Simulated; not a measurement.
The numbers below are computed, except where a source is named.
Bk, 97 electrons, occupied as [Rn] 5f9 7s2. Level of theory: scalar-relativistic Kohn-Sham, PBEsol, spin-polarised, spherical densities, finite nucleus; open shells are filled with parallel spins first (spin-orbit coupling, left out, can overturn this in heavy ions); Fermi nuclear charge, rms radius 5.82 fm (estimated from 0.836 A^(1/3) + 0.57 fm) (a radial shooting solver on a logarithmic mesh with Libxc functionals).

Radial electron density D(r) = 4 pi r^2 rho(r):

```
   r/bohr * D(r) (the largest magnitude, 189, reaches the edge; | marks zero)
 0.002579 |                       *
 0.003581 |                              *
 0.004931 |                                     *
 0.006791 |                                        *
 0.009427 |                                        *
  0.01298 |                                    *
  0.01788 |                                    *
  0.02462 |                                           *
  0.03418 |                                                      *
  0.04707 |                                                     *
  0.06481 |                                            *
  0.08998 |                                                 *
   0.1239 |                                                    *
   0.1706 |                                    *
    0.235 |                                     *
   0.3262 |                                  *
   0.4492 |                *
   0.6186 |             *
   0.8588 |        *
    1.183 |    *
    1.629 |  *
    2.243 |*
    3.114 *
    4.288 *
    5.905 *
    8.197 *
    11.29 *
```

D(r) has 4 maxima, at r = 0.00772, 0.0392, 0.111, 0.269 bohr, and minima at 0.0159, 0.0691, 0.192 bohr, inside which lie 1.82, 10.76, 30.16 electrons.

Time and hardware: the calculation behind this took 0.2 s on one thread (processor not recorded).
